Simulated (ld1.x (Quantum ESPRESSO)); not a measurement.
PBE ultrasoft dataset for iridium (Ir), fully relativistic all-electron reference.

Input for ld1.x (Quantum ESPRESSO) 7.5:

```
&input
   title='Ir', zed=77., rel=2, dft='PBE', iswitch=3,
   config='[Xe] 4f14 5d7 6s0.5 6p0', rel_dist='average',
   nld=5, rlderiv=2.30, eminld=-7.0, emaxld=5.0, deld=0.02
 /
 &inputp
   pseudotype=3, tm=.true., lloc=-1, rcloc=1.90,
   nlcc=.true., rcore=1.00,
   which_augfun='PSQ', rmatch_augfun_nc=.true.,
   file_pseudopw='Ir.UPF', file_wfcaegen='ae.wfc', file_wfcncgen='nc.wfc', file_beta='beta', file_chi='chi', file_wfcusgen='us.wfc'
 /
6
6S  1  0   0.50   0.00  1.75  2.10  0.0
6S  1  0   0.00  -0.55  1.75  2.10  0.0
5P  2  1   6.00   0.00  1.45  1.70  0.0
6P  3  1   0.00   0.00  1.45  1.70  0.0
5D  3  2   7.00   0.00  1.45  2.00  0.0
5D  3  2   0.00  -1.10  1.45  2.00  0.0
 &test
   configts(1)='5p6 5d7 6s0.5 6p0'
 /
```

Command:

```bash
ld1.x < Ir.in > Ir.out
```

Resulting log (shortened: banner, matrices, multipoles, cross overlaps and the repeated all-electron block are left out):

```
[... start of the log left out ...]

     Wfc 5P LC norm =  0.99962876 SC norm =  0.00037088 missing  0.00000035

     Wfc 6P LC norm =  0.99995156 SC norm =  0.00004785 missing  0.00000058

     Wfc 6P LC norm =  0.99995887 SC norm =  0.00003515 missing  0.00000597

     Wfc 5D LC norm =  0.99980399 SC norm =  0.00019593 missing  0.00000009

     Wfc 5D LC norm =  0.99981738 SC norm =  0.00017820 missing  0.00000441
      Wfc-us  6S rcutus= 2.078  Estimated cut-off energy=     9.79 Ry
      Wfc-us  6S rcutus= 2.078  Estimated cut-off energy=    10.65 Ry
      Wfc-us  5P rcutus= 1.701  Estimated cut-off energy=    29.81 Ry
      Wfc-us  5P rcutus= 1.701  Estimated cut-off energy=    29.25 Ry
      Wfc-us  6P rcutus= 1.701  Estimated cut-off energy=    55.27 Ry
      Wfc-us  6P rcutus= 1.701  Estimated cut-off energy=    52.89 Ry
      Wfc-us  5D rcutus= 1.976  Estimated cut-off energy=    29.90 Ry
      Wfc-us  5D rcutus= 1.976  Estimated cut-off energy=    29.77 Ry
      Wfc-us  5D rcutus= 1.976  Estimated cut-off energy=    31.95 Ry
      Wfc-us  5D rcutus= 1.976  Estimated cut-off energy=    31.13 Ry

     Q pseudized with Bessel functions
     Expected ecutrho=     191.9524 due to l1=  2   l2=  2

       Warning: n=1, l=0 expected 0 nodes, found 1
       Setting wfc to zero for this iteration
       (This warning will only be printed once per wavefunction)

       Zero norm: self consistency problem; state:  5 (l=  0, j=0.5)

 %%%%%%%%%%%%%%%%%%%%%%%%%%%%%%%%%%%%%%%%%%%%%%%%%%%%%%%%%%%%%%%%%%%%%%%%%%%%%%
     Error in routine chargeps (1):
     negative rho
 %%%%%%%%%%%%%%%%%%%%%%%%%%%%%%%%%%%%%%%%%%%%%%%%%%%%%%%%%%%%%%%%%%%%%%%%%%%%%%

     stopping ...
```

The run stopped because the pseudo-density turned negative during the self-consistent test, most likely because a state had been found with a wrong node count and its wave set to zero before.

The run took about 0.67 s on one core of a shared server CPU.
